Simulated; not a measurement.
All-electron atom: the tantalum ion Ta30+ in [Kr] 4d7.

All-electron calculation, Dirac Kohn-Sham, LDA (Slater exchange, Perdew-Wang correlation), spin-unpolarised, spherical densities, point nucleus; open shells fill j = l - 1/2 first. Program: a radial shooting solver on a logarithmic mesh with Libxc functionals.

Energy parts (hartree):
total: -15162.2286
kinetic: 17081.4053
electron-nucleus: -36009.0993
Hartree: 4028.8815
exchange-correlation: -263.4160

Orbitals (lengths in bohr, moments of r in powers of bohr; r(max) is where P^2 peaks; r(90%) holds 90 % of the orbital's charge):
| orbital | occ. | eigenvalue (hartree) | <r> | r(90%) | <r^4> | r(max) | small-component weight |
|---|---|---|---|---|---|---|---|
| 1s1/2 | 2 | -2510.887 | 0.01867 | 0.0340 | 6.218e-07 | 0.01168 | 7.55e-02 |
| 2s1/2 | 2 | -464.9773 | 0.07839 | 0.122 | 0.00009359 | 0.06710 | 1.71e-02 |
| 2p1/2 | 2 | -446.2347 | 0.06491 | 0.108 | 0.00005651 | 0.04994 | 1.71e-02 |
| 2p3/2 | 4 | -399.6324 | 0.07275 | 0.118 | 0.00008137 | 0.05668 | 1.55e-02 |
| 3s1/2 | 2 | -137.6337 | 0.2035 | 0.299 | 0.003383 | 0.1887 | 5.66e-03 |
| 3p1/2 | 2 | -129.3700 | 0.1933 | 0.290 | 0.002982 | 0.1768 | 5.60e-03 |
| 3p3/2 | 4 | -119.2159 | 0.2075 | 0.310 | 0.003875 | 0.1905 | 5.15e-03 |
| 3d3/2 | 4 | -105.3164 | 0.1816 | 0.282 | 0.002618 | 0.1493 | 5.02e-03 |
| 3d5/2 | 6 | -103.1030 | 0.1860 | 0.288 | 0.002834 | 0.1531 | 4.89e-03 |
| 4s1/2 | 2 | -56.37327 | 0.4269 | 0.606 | 0.05896 | 0.4135 | 2.20e-03 |
| 4p1/2 | 2 | -52.88301 | 0.4260 | 0.612 | 0.06039 | 0.4107 | 2.14e-03 |
| 4p3/2 | 4 | -49.97778 | 0.4495 | 0.643 | 0.07414 | 0.4348 | 1.99e-03 |
| 4d3/2 | 4 | -44.25262 | 0.4436 | 0.649 | 0.07509 | 0.4217 | 1.86e-03 |
| 4d5/2 | 3 | -43.64773 | 0.4504 | 0.658 | 0.07940 | 0.4286 | 1.82e-03 |

The highest occupied level is 4d5/2 at -1187.7 eV. The density falls to 0.001 e/bohr^3 at r = 1.20 bohr. Summed over all electrons, <r^2> = 4.163 bohr^2, which gives a Langevin (diamagnetic) susceptibility term of -3.3 x 10^-6 cm^3/mol. For comparison, the ionisation energy in NIST's Atomic Spectra Database is 1211 eV (theoretical). In exact Kohn-Sham theory the highest level is minus the ionisation energy, but local and semilocal functionals leave it too shallow, through self-interaction and a potential that decays too fast; potentials with the right tail come closer.

Run on one thread of a shared host, so times are rough (AMD EPYC 7R43 64-Core Processor): 0.1 s of CPU time, 0.1 s wall, 13 iterations on 2476 mesh points.

Beside tabulated values, note that spin-unpolarised runs miss the spin-polarisation part of the exchange energy of open shells.
